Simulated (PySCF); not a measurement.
Here is a job for PySCF.
```python
from pyscf import gto, scf, dft

mol = gto.Mole()
mol.atom = '''
    C    -0.000000   -0.000000   -1.503328
    Br    0.000000    0.000000    0.257713
'''
mol.basis = '6-311g**'
mol.charge = 0
mol.spin = 1
mol.verbose = 4
mol.build()

mf = dft.UKS(mol)
mf.xc = 'b3lyp'
mf.kernel()
mf.analyze()
```

### Question
What does this run give for the HOMO energy, <S^2>, number of basis functions, dipole moment?

### Answer

The HOMO energy comes out as -5.90 eV, the <S^2> comes out as 0.754 and the number of basis functions comes out as 62. The dipole moment comes out as 1.83 D.

These values belong to the state on which the SCF converged, which isn't shown to be the lowest.
